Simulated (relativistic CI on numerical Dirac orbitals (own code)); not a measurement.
## Charge states of americium

Calculated at this level of theory: Dirac-Coulomb-Breit CI, orbitals from a KLI potential per configuration, QED by a radiative potential, valence Slater integrals scaled by 0.9 (own radial code, finite nucleus).

Each species is treated in one configuration, given outside its closed core. Radial values are for the open shell of highest l, unscaled and averaged over j; ζ includes the Breit term. Labels give the leading LS character, summed over repeated terms.

| Ion | Configuration | Its lowest level | LS weight (%) | ζ (cm⁻¹) | Next level | E (cm⁻¹) | ⟨r⟩ (bohr) | ⟨r²⟩ (bohr²) |
| --- | --- | --- | --- | --- | --- | --- | --- | --- |
| Am | 5f7 7s2 | 8S°_7/2 | 85 | 2403 | J = 7/2 (mixed) | 18388 | 1.382 | 2.498 |
| Am⁺ | 5f7 7s | 9S°_4 | 86 | 2371 | 7S°_3 | 4389.9 | 1.359 | 2.347 |
| Am²⁺ | 5f7 | 8S°_7/2 | 86 | 2346 | J = 7/2 (mixed) | 19419 | 1.331 | 2.199 |
| Am³⁺ | 5f6 | 7F_0 | 56 | 2545 | 7F_1 | 2207.5 | 1.253 | 1.898 |
| Am⁴⁺ | 5f5 | 6H°_5/2 | 71 | 2752 | 6H°_7/2 | 3757.7 | 1.195 | 1.699 |
| Am⁵⁺ | 5f4 | 5I_4 | 82 | 2964 | 5I_5 | 5620.7 | 1.148 | 1.552 |
| Am⁶⁺ | 5f3 | 4I°_9/2 | 82 | 3181 | 4I°_11/2 | 8320 | 1.109 | 1.437 |
| Am⁷⁺ | 4f14 5d10 5f3 6s2 6p5 | 5H_3 | 87 | 3203 | 5H_4 | 3056.7 | 1.09 | 1.38 |
| Am⁸⁺ | 4f14 5d10 5f3 6s2 6p4 | 6H°_5/2 | 56 | 3227 | J = 7/2 (mixed) | 2879.3 | 1.072 | 1.33 |
| Am¹⁰⁺ | 4f14 5d10 5f3 6s2 6p2 | J = 9/2 (mixed) | 38 | 3281 | J = 11/2 (mixed) | 11986 | 1.039 | 1.242 |
| Am¹¹⁺ | 4f14 5d10 5f2 6s2 6p2 | ? | ? | ? | ? | ? | ? | ? |
| Am¹²⁺ | 4f14 5d10 5f 6s2 6p2 | J = 5/2 (mixed) | 36 | 3746 | J = 7/2 (mixed) | 17131 | 0.99 | 1.121 |
| Am¹³⁺ | 4f14 5d10 6s2 6p2 | 3P_0 | 72 | 105700 | 3P_1 | 145060 | 1.357 | 2.045 |
| Am¹⁴⁺ | 4f14 5d10 6s2 6p | 2P°_1/2 | 100 | 109300 | 2P°_3/2 | 163990 | 1.34 | 1.992 |
| Am¹⁵⁺ | 4f14 5d10 6s2 | 1S_0 | 100 |  |  |  |  |  |
| Am¹⁶⁺ | 4f14 5d10 6s | 2S_1/2 | 100 |  |  |  | 1.17 | 1.518 |
| Am¹⁷⁺ | 4f14 5d10 | 1S_0 | 100 |  |  |  |  |  |
| Am¹⁸⁺ | 4f14 5d9 | 2D_5/2 | 100 | 36970 | 2D_3/2 | 92550 | 0.7675 | 0.6622 |
| Am¹⁹⁺ | 4f14 5d8 | 3F_4 | 88 | 37940 | J = 2 (mixed) | 15438 | 0.7598 | 0.6487 |
| Am²⁰⁺ | 4f14 5d7 | 4F_9/2 | 61 | 38920 | J = 3/2 (mixed) | 21771 | 0.7523 | 0.6359 |
| Am²¹⁺ | 4f14 5d6 | J = 4 (mixed) | 39 | 39910 | J = 2 (mixed) | 13444 | 0.7451 | 0.6236 |
| Am²²⁺ | 4f14 5d5 | J = 5/2 (mixed) | 27 | 40910 | J = 5/2 (mixed) | 76758 | 0.738 | 0.6117 |
| Am²³⁺ | 4f14 5d4 | 3P_0 | 59 | 41910 | 5D_1 | 86707 | 0.7312 | 0.6003 |
| Am²⁴⁺ | 4f14 5d3 | J = 3/2 (mixed) | 47 | 42920 | 4F_5/2 | 90520 | 0.7245 | 0.5893 |

**Question.** Fill in the row of Am¹¹⁺.

**Answer.** Its lowest level J = 4 (mixed); LS weight (%) 37; ζ (cm⁻¹) 3511; Next level J = 2 (mixed); E (cm⁻¹) 8136.5; ⟨r⟩ (bohr) 1.013; ⟨r²⟩ (bohr²) 1.178.

With one configuration, terms of near-neutral atoms and ions can be 10 to 25 % off, and close levels can change places.

At low charge ζ of a weakly bound d or f electron comes out too small.

Timing: 24 timed runs behind this took 0.14 to 0.88 s of wall time each (median 0.24 s), on one thread (processor not recorded).
